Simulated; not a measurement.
Polarisability of neutral berkelium, [Rn] 5f9 7s2, at imaginary frequency. Calculated with a radial shooting solver on a logarithmic mesh with Libxc functionals: non-relativistic Kohn-Sham, LDA (Slater exchange, VWN5 correlation), spin-polarised, spherical densities, point nucleus; open shells are filled with parallel spins first (spin-orbit coupling, left out, can overturn this in heavy ions); relativity is left out, which matters for an element this heavy. Response by self-consistent Sternheimer equations with the Hartree and adiabatic LDA kernel.

w (hartree)  alpha1(iw) (bohr^3)
0.00266                    231.2
0.0143                     226.5
0.0360                     203.4
0.0697                     153.8
0.118                      97.11
0.186                      56.01
0.280                      32.46
0.413                      19.79
0.605                      12.67
0.892                      8.195
1.35                       5.083
2.12                       2.883
3.59                       1.413
6.94                      0.5303
17.5                      0.1184

Static values: alpha1 = 231.4 bohr^3 (34.29 angstrom^3; uncoupled 452.5). C6 = 4160, triple-dipole C9 = 692600 atomic units. One-pole (London) frequency 4 C6 / (3 alpha1^2) = 0.104 hartree, against 0.123 for minus the highest occupied eigenvalue. The dipole shielding factor is 0.999, as the force sum rule N/Z = 1.000 demands. Recommended static value: 125 bohr^3 (Schwerdtfeger and Nagle, 2023 table).

Run time: the calculation behind this took 2.7 s of wall time on one thread (processor not recorded).
